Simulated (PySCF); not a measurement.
## Finite-field polarisability of Br⁺ (bromine, charge +1)

[Ar] 3d10 4s2 4p4, high-spin 3P determinant. Calculation: PySCF 2.14, in aug-cc-pwCVDZ-PP with ECP10MDF (6s5p4d1f, 48 functions); scalar relativity through the core potential. Frozen: 3s2 3p6 3d10. Energy changes in a uniform field (μhartree):

| axis | F (au) | HF | MP2 | CCSD | CCSD(T) |
| --- | --- | --- | --- | --- | --- |
| x | 0.0041 | -100.290 | -99.128 | -99.017 | -99.161 |
| x | 0.0082 | -401.194 | -396.547 | -396.106 | -396.683 |
| y | 0.0039 | -98.643 | -99.174 | -99.806 | -100.010 |
| y | 0.0078 | -394.652 | -396.784 | -399.313 | -400.130 |

By symmetry the remaining axis equals x.

Q: Derive α along x at CCSD(T) from the two fields.

A: With ΔE = −αF²/2 − γF⁴/24, α = −(16 ΔE(F) − ΔE(2F))/(6F²) = 11.80 bohr³.

Q: And the mean polarisability at each level?

A: The components xx, yy, zz at CCSD(T) are 11.80, 13.15, 11.80, the third axis being equal by symmetry to one of the two computed. Means: HF 12.28, MP2 12.21, CCSD 12.23, CCSD(T) 12.25 bohr³.

A double-zeta set is small for polarisabilities.
